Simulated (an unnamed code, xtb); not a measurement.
## CH4AlClGa: which of two structures lies lower

We compare I, `[CH3][Ga][AlH][Cl]`, a doublet, with II, a doublet given by its coordinates. Both are isolated molecules in the gas phase, relaxed with r2SCAN-D4/def2-SVP; the shapes shown needn't be the lowest conformers.

I (Å):

```yaml
atoms:
  - { symbol: C, position_ang: [-1.5143, 2.6687, 0.9646] }
  - { symbol: Al, position_ang: [-1.5656, 0.2831, -2.5480] }
  - { symbol: Cl, position_ang: [-3.4058, -0.7050, -2.9741] }
  - { symbol: Ga, position_ang: [-1.3452, 1.1394, -0.2633] }
  - { symbol: H, position_ang: [-0.8386, 3.4776, 0.6391] }
  - { symbol: H, position_ang: [-1.2769, 2.4055, 2.0057] }
  - { symbol: H, position_ang: [-2.5450, 3.0594, 0.9218] }
  - { symbol: H, position_ang: [-0.3178, -0.0408, -3.4753] }
```

II (Å):

```xyz
8

C    -0.8624   -0.1450   -0.8954
Al    0.6737   -0.9929    0.1233
Cl    0.7182    0.7830    1.7579
Ga   -1.0452    1.4512    0.3133
H    -1.8334   -0.6727   -0.9059
H    -0.6667    0.2265   -1.9177
H     2.0747   -0.8636   -0.6216
H     0.2445   -2.2757    0.9626
```

Close contacts (Å): C1–Al2 2.03, C1–Ga4 2.01, Al2–Cl3 2.41, Cl3–Ga4 2.38, C1–H5 1.11, C1–H6 1.11, Al2–H7 1.59, Al2–H8 1.59.

Which of the two would you expect CCSD(T)/def2-SVP + ΔMP2/def2-TZVPP electronic energies to favour?

Structure I; the calculation gives E(II) − E(I) = +4.2 kcal/mol.

The same difference at several levels:

| level | geometry | E(II) − E(I) (kcal/mol) | departure from the last row (kcal/mol) | job, with rough time for the two |
| --- | --- | --- | --- | --- |
| r2SCAN-D4/def2-SVP | r2SCAN-D4/def2-SVP | +2.1 | −2.1 | optimisation, 2.2 min |
| HF/def2-SVP | r2SCAN-D4/def2-SVP | +5.3 | +1.0 | part of the CCSD(T) run |
| MP2/def2-SVP | r2SCAN-D4/def2-SVP | +3.7 | −0.5 | part of the CCSD(T) run |
| CCSD(T)/def2-SVP | r2SCAN-D4/def2-SVP | +2.9 | −1.3 | single point |
| CCSD(T)/def2-SVP + ΔMP2/def2-TZVPP | r2SCAN-D4/def2-SVP | +4.2 |  | single point, 24 s |

None of the levels shown reverses the order. The largest departure from CCSD(T)/def2-SVP + ΔMP2/def2-TZVPP is that of r2SCAN-D4/def2-SVP, 2.1 kcal/mol. Levels run at GFN2-xTB geometries aren't shown. The last row adds to CCSD(T) the change of the MP2 difference between the two basis sets, here +1.3 kcal/mol.

With harmonic frequencies from r2SCAN-D4/def2-SVP (ideal gas, rigid rotor, one conformer each, 298.15 K, 1 atm): on the last row, ΔE + ΔZPE = +1.8 kcal/mol. A mode under 50 cm⁻¹ makes harmonic enthalpies and free energies unreliable, so none is given.

Open shells are spin-unrestricted. The correlated steps freeze 20 core orbitals; the filled d shell of Ga is correlated, in a basis made for valence electrons. Codes used: unnamed code; the last row on 2 threads of AMD EPYC 9R45 96-Core Processor (Zen 5) on a shared host.

Cost: 14 timed runs behind this (inputs of 8 atoms), on 2 threads of AMD EPYC 9R45 (Zen 5). The machines were shared with other jobs. The unnamed code was a development build.
